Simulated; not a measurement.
Consider the cleavage of the Si–Si bond: `[SiH3][SiH]1OC[SiH2]1` + `O[Si](O)(O)F` → `O[Si](O)(F)O[SiH3]` + `C1O[SiH2][SiH2]1`.

Computed with an electronic-structure code on PBE0-D4/def2-TZVP structures; ΔE is electronic, products minus reactants. CCSD(T)/CBS adds triple-zeta CCSD(T) − MP2 to the extrapolated MP2 energy (def2 sets, frozen cores). Functionals use def2-TZVPP. HSE06 is defined as in plane-wave codes. One conformer a species, not always the lowest.

`[SiH3][SiH]1OC[SiH2]1`:

Z-matrix (Å, degrees):
```
Si
Si 1 2.342
H 1 1.488 2 111.8
H 1 1.490 2 108.6 3 -119.9
H 1 1.488 2 110.2 3 121.1
O 2 1.680 1 113.0 3 -64.4
Si 2 2.326 1 120.8 3 -156.5
H 2 1.493 1 109.1 3 60.7
C 6 1.445 2 106.8 1 -120.1
H 7 1.488 2 120.0 1 2.8
H 7 1.488 2 121.4 1 -139.4
H 9 1.094 6 109.5 2 -119.9
H 9 1.094 6 109.6 2 121.8
```

`O[Si](O)(O)F`:

Cartesian coordinates in Å:
```
O -1.074 0.114 -1.166
Si -0.026 0.069 0.066
O -0.065 -1.388 0.771
O 1.469 0.381 -0.471
F -0.435 1.176 1.138
H -1.168 0.931 -1.657
H -0.889 -1.687 1.157
H 2.187 0.404 0.162
```

`O[Si](O)(F)O[SiH3]`:

Cartesian coordinates in Å:
```
O -1.754 1.321 -0.647
Si -0.278 1.061 -0.025
O -0.401 0.953 1.585
F 0.656 2.270 -0.456
O 0.420 -0.281 -0.564
Si 0.924 -1.793 -0.174
H -1.822 1.639 -1.548
H -0.976 1.570 2.040
H 1.371 -2.451 -1.425
H -0.193 -2.566 0.426
H 2.053 -1.723 0.787
```

`C1O[SiH2][SiH2]1`:

Cartesian coordinates in Å:
```
C -1.231 -0.020 0.190
O -0.406 -0.649 1.196
Si 1.183 -0.481 0.699
Si 0.105 0.592 -1.057
H -1.927 -0.755 -0.224
H -1.818 0.782 0.648
H 1.853 -1.795 0.492
H 2.003 0.289 1.674
H 0.195 2.069 -1.213
H 0.044 -0.032 -2.406
```

```tsv
level	ΔE (kJ/mol)	difference from CCSD(T)/CBS
BLYP-D4	-95.3	6.9
ωB97X-V	-100.4	1.8
B2PLYP	-106.5	-4.3
PBE	-74.0	28.2
r2SCAN	-94.2	8.0
PBE0	-83.9	18.3
HSE06	-83.5	18.7
RPA@PBE/def2-TZVPP	-105.3	-3.1
HF/def2-TZVPP	-132.5	-30.3
CCSD/def2-TZVPP	-106.8	-4.6
CCSD(T)/CBS	-102.2	0
```

Largest T1 diagnostic among the species: 0.014.

In def2-TZVPP, CCSD(T) changes the Hartree–Fock value by +30.4 kJ/mol (the triples alone add +4.7 kJ/mol) and MP2 changes it by +24.3 kJ/mol. From r2SCAN to r2SCAN0 (25 % exact exchange), in def2-TZVPP and without D4, ΔE moves by −4.3 kJ/mol.

CCSD(T)/CBS has its own doubt, a few kJ/mol and more with outer-core shells, so smaller differences from it don't rank the levels.

Wall-clock times of runs on species here (8 to 13 atoms): BLYP-D4/def2-TZVPP single point (4 runs), 1.7 to 3.8 s each; PBE0-D4/def2-TZVPP single point (4 runs), 2.8 to 7 s each; wB97X-V/def2-TZVPP single point (4 runs), 6.5 to 14 s each; PBE0-D4/def2-TZVP relaxation (4 runs), 26 s to 3.8 min each; PBE0-D4/def2-TZVP vibrational analysis (4 runs), 1.8 to 3.5 min each; CCSD(T)/def2-TZVPP single point (4 runs), 1.8 to 6.6 min each. They ran on 2 to 4 threads of Arm Neoverse V1 (where recorded). Some hosts were shared with other jobs. The program was a development build.
